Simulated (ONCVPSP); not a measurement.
**PBE ONCV dataset for iridium, scalar-relativistic all-electron reference.**

```json
{
 "Element": "iridium",
 "Generator": "ONCVPSP 4.0.1",
 "Type": "optimised norm-conserving Vanderbilt (ONCV)",
 "Functional": "PBE",
 "Relativity": "scalar-relativistic",
 "Frozen core": "[Xe] 4f14",
 "Valence charge": "9",
 "Reference configuration": "5d7 6s2",
 "Partial waves": "6s: rc 1.80 bohr, ncon 5, nbas 9, qcut 3.6 1/bohr, 2 projectors, debl 3.4 Ha; p scattering state at 0.31 Ha: rc 2.10 bohr, ncon 4, nbas 8, qcut 4.2 1/bohr, 3 projectors, debl 3.2 Ha; 5d: rc 1.95 bohr, ncon 3, nbas 7, qcut 8.8 1/bohr, 2 projectors, debl 1.1 Ha",
 "Local potential": "polynomial inside 1.55 bohr (lpopt 5, dvloc0 6 Ha)",
 "Core correction": "Teter function, fcfact 4.5, rcfact 1.2"
}
```

All-electron outer shells of the reference configuration (PBE, scalar-relativistic, ld1.x):

```
shell  level (eV)  outermost node (bohr)  outermost maximum (bohr)
   5p      -54.70                   0.54                      1.01
   5d       -7.15                   0.59                      1.29
   6s       -6.33                   1.17                      2.38
```

Task: Does this generation succeed?

Result: No. ONCVPSP 4.0.1 stopped with "optimize: ERROR ps0norm > uunorm, code will stop": the continuity conditions at rc already need more norm inside rc than the all-electron wave has, so norm conservation cannot be met. It happened in the s channel.

Time and hardware: the ONCVPSP run behind this lasted 0.51 s of wall time on one thread (processor not recorded).
